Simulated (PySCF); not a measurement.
Job file and geometry (Å, from GFN2-xTB) of an NMR shielding run on SMILES C=[N][Ge@H]([CH3])[CH2]F, C₃H₈FGeN, GIAO PBE0/pcSseg-1 NMR shielding, non-relativistic, gas phase (PySCF); density fitting, a coarse starting grid and PySCF grid level 2 are the driver's defaults:

```
$ OMP_NUM_THREADS=1 python probes_run.py task.json out

{"job": {"kind": "nmr", "xc": "PBE0", "basis": "pcSseg-1"}, "charge": 0, "multiplicity": 1}
C      2.349849    -0.210207    -0.271636
N      1.485207    -0.757128     0.448860
Ge    -0.171825    -0.165003     0.964155
C     -1.468270    -1.504731     0.316094
C     -0.633392     1.689005     0.310488
F      0.358639     2.562581     0.704669
H      3.287349    -0.731097    -0.458118
H      2.255021     0.771505    -0.744916
H     -0.069856    -0.159253     2.467931
H     -2.444859    -1.354253     0.766021
H     -1.120153    -2.500547     0.570112
H     -1.574811    -1.446374    -0.763861
H     -0.685272     1.741310    -0.780547
H     -1.568305     2.063719     0.728607
```

Problem. What does the program print?

Solution. 
```
coarse grid: 53152 points
cycle   1  E = -2349.7739293426  dE = -2.573e-01  |g| = 1.021e+00  |ddm| = 3.342e+00
cycle   2  E = -2349.6592162240  dE =  1.147e-01  |g| = 1.256e+00  |ddm| = 1.265e+00
cycle   3  E = -2349.8708989625  dE = -2.117e-01  |g| = 2.388e-01  |ddm| = 8.966e-01
cycle   4  E = -2349.8811936034  dE = -1.029e-02  |g| = 9.160e-02  |ddm| = 1.993e-01
cycle   5  E = -2349.8827272330  dE = -1.534e-03  |g| = 1.819e-02  |ddm| = 7.134e-02
cycle   6  E = -2349.8827883229  dE = -6.109e-05  |g| = 4.957e-03  |ddm| = 1.279e-02
cycle   7  E = -2349.8827921782  dE = -3.855e-06  |g| = 7.827e-04  |ddm| = 3.468e-03
final grid: 112240 points
cycle   8  E = -2349.8827491080  dE =  2.736e-08  |g| = 9.617e-04  |ddm| = 1.965e-03
cycle   9  E = -2349.8827488444  dE =  2.636e-07  |g| = 1.522e-03  |ddm| = 1.940e-03
cycle  10  E = -2349.8827493036  dE = -4.591e-07  |g| = 2.345e-04  |ddm| = 1.097e-03
cycle  11  E = -2349.8827493153  dE = -1.172e-08  |g| = 4.455e-05  |ddm| = 1.967e-04
cycle  12  E = -2349.8827493157  dE = -3.761e-10  |g| = 2.965e-06  |ddm| = 3.584e-05
converged SCF energy = -2349.8827493157

GIAO shielding tensors (ppm)
atom      isotropic    diamagn.    paramagn.     s11        s22        s33       span
  0 C       13.639     254.085    -240.447    -85.880      2.453    124.343    210.223
  1 N     -166.663     331.890    -498.553   -579.395   -188.530    267.936    847.332
  2 Ge    1372.735    2755.988   -1383.253   1292.059   1397.659   1428.487    136.428
  3 C      190.624     252.067     -61.443    183.853    192.510    195.510     11.656
  4 C      103.999     247.634    -143.635     47.562     83.064    181.370    133.808
  5 F      466.145     473.205      -7.061    402.134    488.554    507.746    105.611
  6 H       22.783      28.251      -5.468     21.392     22.553     24.405      3.013
  7 H       22.802      31.918      -9.116     20.454     21.349     26.604      6.150
  8 H       26.448      28.997      -2.549     20.788     21.281     37.276     16.488
  9 H       31.572      29.419       2.153     26.590     28.494     39.633     13.043
 10 H       30.885      29.447       1.438     25.913     27.654     39.087     13.174
 11 H       31.480      31.690      -0.210     26.368     28.968     39.103     12.735
 12 H       26.303      31.000      -4.697     21.571     27.873     29.466      7.895
 13 H       26.544      29.419      -2.876     21.383     27.812     30.436      9.053
```

Relativistic effects, spin–orbit coupling among them, are left out; they matter for Ge and for the light atoms bonded to it.

Size and cost of the density-fitted run: 166 basis functions, 40 s wall time on 1 thread of an Arm Neoverse N1, shared host; peak memory 0.82 GiB.
